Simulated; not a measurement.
Program: an electronic-structure code. Geometries: PBE0-D4/def2-TZVP. ΔE: electronic, gas phase. CCSD(T)/CBS is the MP2 limit (def2-TZVPP, def2-QZVPP) plus CCSD(T) − MP2 in def2-TZVPP, frozen cores. This one scheme is used for every species. DFT in def2-TZVPP. B3LYP here is the variant with VWN-RPA as its local correlation; programs differ in this. For Ge outer-core shells are correlated without core-valence functions, which leaves a few kJ/mol of doubt a bond. Scalar relativity is left out up to krypton.

Reaction (ligand exchange at a Ge–C bond): `F[SiH2]C#[C][GeH3]` + `BO` → `B[O][GeH3]` + `C#C[SiH2]F`

```json
{"level": "LDA (SPW92)", "ΔE (kJ/mol)": "2.1", "difference from CCSD(T)/CBS": "4.9"}
{"level": "revPBE-D4", "ΔE (kJ/mol)": "1.0", "difference from CCSD(T)/CBS": "3.8"}
{"level": "BLYP-D4", "ΔE (kJ/mol)": "-7.1", "difference from CCSD(T)/CBS": "-4.3"}
{"level": "r2SCAN-D4", "ΔE (kJ/mol)": "-3.5", "difference from CCSD(T)/CBS": "-0.7"}
{"level": "B97M-V", "ΔE (kJ/mol)": "-8.2", "difference from CCSD(T)/CBS": "-5.4"}
{"level": "r2SCAN0-D4", "ΔE (kJ/mol)": "-2.5", "difference from CCSD(T)/CBS": "0.3"}
{"level": "revPBE", "ΔE (kJ/mol)": "1.9", "difference from CCSD(T)/CBS": "4.7"}
{"level": "BLYP", "ΔE (kJ/mol)": "-7.2", "difference from CCSD(T)/CBS": "-4.4"}
{"level": "PBE0", "ΔE (kJ/mol)": "1.0", "difference from CCSD(T)/CBS": "3.8"}
{"level": "B3LYP", "ΔE (kJ/mol)": "-6.9", "difference from CCSD(T)/CBS": "-4.1"}
{"level": "BHLYP", "ΔE (kJ/mol)": "-9.1", "difference from CCSD(T)/CBS": "-6.3"}
{"level": "HF/def2-SVP", "ΔE (kJ/mol)": "-7.7", "difference from CCSD(T)/CBS": "-4.9"}
{"level": "MP2/def2-SVP", "ΔE (kJ/mol)": "-1.4", "difference from CCSD(T)/CBS": "1.4"}
{"level": "HF/def2-QZVPP", "ΔE (kJ/mol)": "-15.5", "difference from CCSD(T)/CBS": "-12.7"}
{"level": "HF/CBS(def2)", "ΔE (kJ/mol)": "-15.7", "difference from CCSD(T)/CBS": "-12.9"}
{"level": "CCSD/CBS(def2)", "ΔE (kJ/mol)": "-4.2", "difference from CCSD(T)/CBS": "-1.4"}
{"level": "CCSD(T)/CBS", "ΔE (kJ/mol)": "-2.8", "difference from CCSD(T)/CBS": "0"}
```

Largest T1 diagnostic among the species: 0.014.

In def2-TZVPP, CCSD(T) changes the Hartree–Fock value by +11.3 kJ/mol (the triples alone add +1.4 kJ/mol) and MP2 changes it by +13.3 kJ/mol. Leaving LDA and LC-ωPBE aside and taking each functional with its dispersion term where it has one, the values, not all of them listed here, spread over 10.1 kJ/mol, from BHLYP-D4 to HSE06-D4.

CCSD(T)/CBS has its own doubt, a few kJ/mol and more with outer-core shells, so smaller differences from it don't rank the levels.

Wall times of runs on species here (5 to 10 atoms): HSE06-D4/def2-TZVPP single point, 0.86 s on 2 threads; PBE-D4/def2-TZVPP single point (4 runs), 0.75 to 5.5 s each on 2 threads; CCSD(T)/def2-SVP single point (4 runs), 0.3 to 21 s each on 2 threads; r2SCAN-D4/def2-TZVPP single point (4 runs), 1.5 to 9.5 s each on 2 threads; CCSD(T)/def2-QZVPP single point (2 runs), 8.5 to 37 s each on 2 threads, plus one NVIDIA H100 GPU for one of the runs; PBE0-D4/def2-TZVP vibrational analysis (4 runs), 13 s to 9 min each on 2 threads. The processor was Arm Neoverse V1 (where recorded). Some hosts and some GPUs were shared, and the program was a development build.
